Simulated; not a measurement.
Reactions of CH7ClOSi2 (`C[SiH2][SiH](O)Cl`).

Gas-phase electronic energies from the program, PBE0-D4/def2-TZVP geometries. CBS: MP2 limit from def2 TZ/QZ plus the TZ coupled-cluster correction, frozen cores. Functionals use def2-TZVPP. def2 core potentials past Kr. For Ge, Y outer-core shells are correlated without core-valence functions, which leaves a few kJ/mol of doubt a bond. Scalar relativity is left out up to krypton. Each species was taken in one conformer, which may not be the lowest.

```csv
reaction,r2SCAN-D4 (kcal/mol),B2PLYP (kcal/mol)
`C[SiH2][SiH](O)Cl` + `[OH][Y]([OH])[F]` → `C[SiH2][SiH](O)O` + `[OH][Y]([F])[Cl]`,-12.4,-12.4
`C[SiH2][SiH](O)Cl` + `C[SiH]1CCC1` → `C[SiH2][SiH](C)Cl` + `O[SiH]1CCC1`,-1.6,-1.3
`C[SiH2][SiH](O)Cl` + `[NH2][GeH2][F]` → `C[SiH2][SiH](N)O` + `[F][GeH2][Cl]`,-1.4,-1.5
`C[SiH2][SiH](O)Cl` + `NC(F)S` → `C[SiH2]C(F)S` + `N[SiH](O)Cl`,-24.7,-25.9
```

Problem. Give the CCSD(T)/CBS values in the same order. (An estimate is asked.)

Solution. The program gave: -12.3, -1.5, -0.6, -26.7 kcal/mol.

Largest T1 diagnostic: 0.014, for `[OH][Y]([OH])[F]`.

Wall-clock times of runs on species here: PBE0-D4/def2-TZVP vibrational analysis (8 runs), 28 s to 3.7 min each. They ran on 2 to 4 threads of AMD EPYC 7R13 or Arm Neoverse V2 (where recorded). Some shared hosts; development build.
